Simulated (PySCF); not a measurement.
Numbering as in the mapped SMILES `[BH3-:1][N+:2]([CH3:3])([CH3:4])[CH2:5][B:6]([Cl:7])[Cl:8]`. Each H is labelled by its parent atom.

Geometry: PBE0-D3(BJ)/def2-SVP; GIAO absolute shieldings from PySCF 2.14.0 with density-fitted response routines, gas phase, non-relativistic, averaged over equivalent atoms.

At PBE0/pcSseg-1 (205 basis functions, 2 min wall time on 1 thread of an Intel Xeon, shared host):
```csv
atoms,σ (ppm)
B6,91.7
B1,100.3
N2,215.1
C5,119.4
C3/C4,130.6
Cl7/Cl8,827.1
H(B1),28.44
H(C3)/H(C4),28.60
H(C5),28.61
```

**Question.** What do these become at CAM-B3LYP/pcSseg-1?

**Answer.** 
```csv
atoms,σ at CAM-B3LYP/pcSseg-1,change
B6,89.0,-2.7
B1,98.3,-2.0
N2,215.9,+0.8
C5,116.4,-3.0
C3/C4,128.3,-2.3
Cl7/Cl8,831.7,+4.6
H(B1),28.71,+0.27
H(C3)/H(C4),28.67,+0.07
H(C5),28.75,+0.14
```

The largest change is at Cl7/Cl8 (chlorine bonded to B). Cost: 205 basis functions, 110 s wall time on 1 thread of an Intel Xeon, shared host.

A carbon bonded to boron is broadened by the quadrupolar boron nucleus and is often missing from a measured spectrum.
